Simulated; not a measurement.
Input file:

```yaml
crystal:
  periodic: [false, false, false]
  atoms:
    - { symbol: Ge, position_ang: [0.163474, -0.029541, 0.1207] }
    - { symbol: H, position_ang: [0.603207, 0.032176, 1.581933] }
    - { symbol: H, position_ang: [1.679102, 0.049709, -0.020497] }
    - { symbol: Cl, position_ang: [-0.9022, 1.685201, -0.568803] }
    - { symbol: O, position_ang: [-0.577243, -1.531448, -0.406241] }
    - { symbol: H, position_ang: [-1.398041, -1.748896, 0.082308] }
basis:
  gaussian: { orbitals: def2-SVP }
hamiltonian:
  xc: lda
relax:
  f_tol: 0.03
  max_steps: 50
```

Run as:

```bash
$ dft run input.yaml --threads 1 --pin off --max-ram 2048MiB --backend cpu --events-out ev --progress --plain --runs-dir out
```

Hardware: 1 thread of Intel(R) Xeon(R) Platinum 8488C (Sapphire Rapids), with other jobs on the host.

Question: Roughly how long does this run take, and how much memory?

Answer: 7.6 s, with a peak of 0.15 GiB, for 6 ionic steps.
